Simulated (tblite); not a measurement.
Problem. What does the GFN2-xTB structure of `CC(=S)C#CC(C)(C)C` look like in three dimensions?

Solution. 
```xyz
21
C8H12S angstrom
C      3.6977   -0.1983   -0.4260
C      2.6371   -1.0460    0.1926
S      2.9695   -2.4831    0.9065
C      1.3217   -0.5736    0.1468
C      0.1625   -0.2324    0.1402
C     -1.2267    0.1883    0.0971
C     -2.0620   -0.7476    0.9785
C     -1.7042    0.1104   -1.3597
C     -1.3293    1.6312    0.6080
H      3.7475    0.7634    0.0865
H      3.4578   -0.0003   -1.4714
H      4.6634   -0.6931   -0.3600
H     -1.9756   -1.7744    0.6305
H     -3.1090   -0.4537    0.9457
H     -1.7206   -0.7059    2.0105
H     -1.6049   -0.9044   -1.7380
H     -2.7488    0.4062   -1.4228
H     -1.1147    0.7717   -1.9911
H     -2.3651    1.9624    0.5730
H     -0.9765    1.6974    1.6351
H     -0.7287    2.2989   -0.0062
```

Any rigid rotation of these coordinates is as good. Atoms count from 1 in this order. The C–C distances run from 1.208 Å (C4≡C5, drawn triple) to 1.535 Å (C6–C8, drawn single), a spread of 0.327 Å.

Bonds between heavy atoms (Å): C1–C2 1.492, C2=S3 1.639, C2–C4 1.398, C4≡C5 1.208, C5–C6 1.452, C6–C7 1.533, C6–C8 1.535, C6–C9 1.534.

Structure optimised with GFN2-xTB, isolated species.

Point group: C1 (no symmetry element, even within 0.4 Å). Its lowest GFN2-xTB frequency is 5i cm⁻¹, too small to tell a flat minimum from a shallow saddle. 2 starts were optimised and ended at 0.00 and 0.52 kcal/mol (GFN2-xTB); the lowest of these is shown.

These are computed values.

Wall time of the runs with 21 atoms in the input: GFN2-xTB geometry optimisation, 1.6 s; GFN2-xTB harmonic vibrations run, 2.8 s. They ran on one thread of Intel Xeon at 2.5 GHz. The times give a sense of scale, and aren't a controlled comparison. The hosts were shared, so the times are rough.
